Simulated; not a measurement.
W(C6H5NMe2)(CO)3 (C11H11NO3W) was relaxed with PBE-D4 (def2-SVP) in these states: charge +1 doublet, charge -1 doublet, neutral singlet, neutral triplet. The geometries follow in no particular order.

In the def2 sets W takes a core potential; there is no spin–orbit coupling.

A:

```csv
atom,x (Å),y (Å),z (Å)
W1,-1.615,-0.078,0.243
C2,0.860,-0.238,0.238
N3,1.731,0.475,-0.549
C4,1.985,0.052,-1.918
C5,1.991,1.868,-0.223
C6,0.266,-1.489,-0.207
C7,-0.233,-2.442,0.791
C8,-0.679,-1.945,2.008
C9,-0.510,-0.548,2.304
C10,0.351,0.285,1.473
H11,2.261,-1.020,-1.952
H12,1.109,0.214,-2.588
H13,2.839,0.628,-2.319
H14,2.736,2.274,-0.931
H15,2.409,1.967,0.799
H16,1.068,2.490,-0.286
H17,0.506,-1.869,-1.206
H18,-0.396,-3.489,0.502
H19,-1.184,-2.597,2.737
H20,-0.872,-0.138,3.256
H21,0.674,1.261,1.853
C22,-1.480,0.991,-1.403
O23,-1.335,1.673,-2.350
C24,-2.522,1.603,0.834
O25,-2.989,2.638,1.122
C26,-3.075,-1.022,-0.788
O27,-3.895,-1.544,-1.442
```

B:

```csv
atom,x (Å),y (Å),z (Å)
W1,-0.520,1.362,-0.583
C2,0.175,-0.980,-0.053
N3,0.754,-1.492,1.082
C4,2.183,-1.317,1.297
C5,-0.077,-1.729,2.254
C6,0.977,-0.442,-1.129
C7,0.362,0.048,-2.321
C8,-1.054,0.019,-2.496
C9,-1.849,-0.401,-1.392
C10,-1.260,-0.900,-0.190
H11,2.767,-1.729,0.450
H12,2.463,-0.247,1.435
H13,2.481,-1.874,2.203
H14,0.549,-2.156,3.058
H15,-0.881,-2.460,2.035
H16,-0.543,-0.791,2.634
H17,2.067,-0.408,-1.049
H18,1.005,0.432,-3.125
H19,-1.516,0.384,-3.422
H20,-2.946,-0.370,-1.466
H21,-1.918,-1.229,0.620
C22,0.214,1.815,1.197
O23,0.686,1.951,2.265
C24,-2.119,2.469,-0.194
O25,-3.095,3.084,0.013
C26,0.300,3.008,-1.321
O27,0.795,3.955,-1.803
```

C:

```xyz
27

W     0.664    1.587   -0.269
C    -0.555   -0.721   -0.247
N    -0.525   -1.761    0.608
C     0.506   -2.794    0.487
C    -1.379   -1.765    1.797
C     0.421   -0.571   -1.313
C     0.267    0.435   -2.313
C    -0.764    1.410   -2.215
C    -1.573    1.424   -1.045
C    -1.434    0.415   -0.044
H     0.556   -3.188   -0.546
H     1.508   -2.408    0.779
H     0.252   -3.635    1.155
H    -1.295   -2.744    2.298
H    -2.442   -1.614    1.525
H    -1.072   -0.977    2.520
H     1.226   -1.305   -1.434
H     0.958    0.447   -3.169
H    -0.879    2.185   -2.987
H    -2.328    2.211   -0.905
H    -2.091    0.458    0.832
C     1.466    0.845    1.408
O     1.885    0.339    2.366
C     0.316    3.206    0.880
O     0.072    4.126    1.540
C     2.571    2.070   -0.713
O     3.665    2.326   -0.997
```

D:

```xyz
27

W     1.4531   -0.3354    0.0617
C    -0.7969    0.5599   -0.3428
N    -1.9737    0.1299    0.2884
C    -2.5335   -1.1424   -0.1300
C    -2.1203    0.4140    1.7057
C    -0.3513   -0.0348   -1.5705
C     0.7267    0.5833   -2.3559
C     1.5513    1.5454   -1.7289
C     1.2263    2.0420   -0.4410
C     0.0386    1.5624    0.2701
H    -2.7535   -1.1354   -1.2163
H    -1.8570   -2.0040    0.0863
H    -3.4918   -1.3064    0.4020
H    -3.1114    0.0516    2.0434
H    -2.0863    1.5052    1.8955
H    -1.3313   -0.0754    2.3251
H    -0.9062   -0.8674   -2.0144
H     1.0255    0.1207   -3.3061
H     2.4541    1.9171   -2.2386
H     1.8739    2.7804    0.0502
H    -0.2385    2.0352    1.2170
C     0.7359   -1.6825    1.2644
O     0.2319   -2.4517    2.0259
C     2.8228   -0.0406    1.4358
O     3.6151    0.1664    2.2963
C     2.5768   -1.7418   -0.7534
O     3.2198   -2.5955   -1.2698
```

Question: Judge from the bond lengths which geometry belongs to which state (an estimate).

Answer: A is the neutral triplet (W1–C7 2.793 Å, W1–C8 2.735 Å, W1–C2 2.480 Å); B is the neutral singlet (W1–C7 2.350 Å, W1–C8 2.397 Å, W1–C2 2.500 Å); C is the charge +1 doublet (W1–C7 2.380 Å, W1–C8 2.420 Å, W1–C2 2.610 Å); D is the charge -1 doublet (W1–C7 2.686 Å, W1–C8 2.599 Å, W1–C2 2.455 Å).

At PBE-D4/def2-SVP the highest occupied level of the relaxed charge -1 doublet lies above zero (up to 1.63 eV). By energy differences its removal costs 0.19 eV (each at its own geometry, to the charge 0 singlet, at PBE0-D4/def2-TZVP). At PBE0-D4/def2-TZVP a singlet lies 2.32 eV below the neutral triplet.

Cost: 4 timed runs behind this (PBE-D4/def2-SVP relaxation; inputs of 27 atoms) needed 23 s to 1.8 min of wall time each, on one NVIDIA H100 GPU, with 2 threads of AMD EPYC 7R13. Launch command: `dft run in.yaml --threads 2 --pin off --events-out ev --progress --plain --max-ram 22528MiB --backend cuda --devices 0, --max-vram 18GiB`. The hosts and some GPUs were shared with other jobs. The program was a development build.
